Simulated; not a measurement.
Exchange energies: the exact (Fock) value of the Kohn-Sham orbitals and density-functional approximations, in hartree. Species: Rn7+ [Xe] 4f14 5d10 6s1; Lr+ [Rn] 5f14 7s2; B3+ [He]; He [He]. Method: non-relativistic Kohn-Sham, r2SCAN, spin-polarised, spherical densities, point nucleus; meta-GGA in the generalised Kohn-Sham scheme; computed with a radial shooting solver on a logarithmic mesh with Libxc functionals. Every spin shell is full or empty, so the densities are truly spherical. Functionals are evaluated on that one density, not self-consistently.

\begin{tabular}{lrrrr}
functional & Rn7+ & Lr+ & B3+ & He \\ \hline
exact & -385.059 & -519.692 & -2.89799 & -1.02091 \\
LDA & -370.58 & -502.21 & -2.4900 & -0.88097 \\
B88 & -385.08 & -520.08 & -2.8818 & -1.0227 \\
PBEsol & -378.10 & -511.40 & -2.7219 & -0.96508 \\
RPBE & -383.98 & -518.60 & -2.8963 & -1.0288 \\
PW91 & -384.99 & -520.00 & -2.8560 & -1.0142 \\
OPTX & -392.50 & -531.19 & -2.8871 & -1.0231 \\
WC & -382.49 & -516.92 & -2.7893 & -0.98952 \\
SOGGA & -378.06 & -511.37 & -2.7155 & -0.96291 \\
G96 & -386.65 & -522.28 & -2.8937 & -1.0258 \\
APBE & -385.72 & -520.83 & -2.8925 & -1.0277 \\
TPSS & -383.16 & -517.28 & -2.9026 & -1.0267 \\
Tao-Mo & -381.67 & -515.52 & -2.9048 & -1.0290 \\
TASK & -378.20 & -511.18 & -2.9030 & -1.0270 \\
\end{tabular}

Run times: 4 timed runs behind this needed 0.11 to 0.47 s of wall time each, on one thread (processor not recorded).
